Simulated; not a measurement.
`[SiH3]OBC=S` + NH₃ → `NBO[SiH3]` + `C=S`  (ligand exchange at a B–C bond)

Isolated molecules relaxed with PBE0-D4/def2-TZVP; ΔE leaves out vibrations. CCSD(T)/CBS is the MP2 limit (def2-TZVPP, def2-QZVPP) plus CCSD(T) − MP2 in def2-TZVPP, frozen cores. This one scheme is used for every species. Functionals use def2-TZVPP. B3LYP here is the variant with VWN-RPA as its local correlation; programs differ in this. Each species was taken in one conformer, which may not be the lowest.

| level | ΔE (kcal/mol) |
| --- | --- |
| B97M-V | -26.1 |
| r2SCAN0-D4 | -26.8 |
| B3LYP | -26.7 |
| BHLYP | -27.4 |
| CCSD/def2-SVP | -28.2 |
| HF/def2-TZVPP | -27.6 |
| SCS-MP2/def2-TZVPP | -25.4 |
| MP2/CBS(def2) | -25.0 |

(1) What does CCSD(T)/CBS give? (An estimate is asked.)

(2) What do rigid-rotor, harmonic-oscillator terms from PBE0-D4/def2-TZVP frequencies (298.15 K, 1 bar) make of the CCSD(T)/CBS value? (Best estimate.)

Largest T1 diagnostic among the species: 0.016.

Answers

(1) The program gave: -24.9 kcal/mol. The listed levels differ from it by -1.2, -1.9, -1.8, -2.5, -3.3, -2.7, -0.5, -0.1 kcal/mol.

(2) The program gave: ΔZPE = +0.8 kcal/mol, ΔH = -24.8 kcal/mol, ΔS = -6 J/(mol·K), ΔG = -24.4 kcal/mol. Modes under 50 cm⁻¹ make the entropy rough.

The D4 term adds +0.8 kcal/mol with B3LYP and +0.4 kcal/mol with PBE0; it sums over pairs of atoms, weighted by their polarisabilities, and B3LYP, whose exchange is more repulsive, gets the larger term. At CCSD(T), def2-SVP lies −3.0 kcal/mol from the extrapolated value and def2-TZVPP −0.4 kcal/mol. Leaving LDA and LC-ωPBE aside and taking each functional with its dispersion term where it has one, the values, not all of them listed here, spread over 2.5 kcal/mol, from CAM-B3LYP-D4 to revPBE-D4. LDA lies −1.8 kcal/mol from PBE without D4.

CCSD(T)/CBS has its own doubt, a few kJ/mol and more with outer-core shells, so smaller differences from it don't rank the levels.

Wall-clock times of runs on species here (4 to 10 atoms): LC-wPBE/def2-TZVPP single point (3 runs), 0.75 to 1.4 s each on 2 to 4 threads; CAM-B3LYP-D4/def2-TZVPP single point (4 runs), 0.56 to 2.7 s each on 2 to 4 threads; CCSD(T)/def2-TZVPP single point (4 runs), 1.6 to 29 s each on 2 to 4 threads, plus one NVIDIA H100 GPU for one of the runs; PBE0-D4/def2-TZVP vibrational analysis (4 runs), 7.5 to 96 s each on 2 to 4 threads. They ran on various AMD EPYC, Arm Neoverse and Intel Xeon processors. The hosts and some GPUs were shared with other jobs. The program was a development build.
